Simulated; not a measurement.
CH3F2Y (`[CH3][Y]([F])[F]`), relaxed with RKS PBE0-D4/def2-TZVP from a GFN2-xTB geometry. The force threshold is 0.005 eV/Å; the program also tests the step.

Charge 0, multiplicity 1. Y takes the def2 core potential.

Start:

```xyz
7

C     0.881    0.424    0.163
Y    -0.859   -0.427   -1.077
F    -1.046   -2.149   -0.159
F    -2.332    0.529   -0.206
H     0.384    1.135    0.836
H     1.241   -0.427    0.755
H     1.731    0.916   -0.313
```

Problem. By how much does the energy fall, and how many steps does the optimiser take? (Best estimate.)

Solution. The program gave: 29.38 kJ/mol, in 8 steps, 1 of them rejected.

Problem. Which bonds change most? (Best estimate.)

Solution. The calculation gave: C1–Y2 from 2.301 to 2.351 Å; Y2–F4 from 1.960 to 1.993 Å; Y2–F3 from 1.960 to 1.993 Å; C1–H7 from 1.090 to 1.101 Å.

Problem. Give the relaxed structure. (Estimate.)

Solution. Computed: 
```xyz
7

C     0.934    0.448    0.294
Y    -1.006   -0.494   -0.640
F    -1.149   -2.475   -0.477
F    -2.632    0.655   -0.541
H     0.712    1.278    0.977
H     1.534   -0.277    0.859
H     1.606    0.865   -0.472
```

Wall-clock times of runs on this molecule (7 atoms): PBE0-D4/def2-TZVP relaxation, 13 s; PBE0-D4/def2-TZVP vibrational analysis, 35 s. They ran on 4 threads (processor not recorded). The program was a development build.
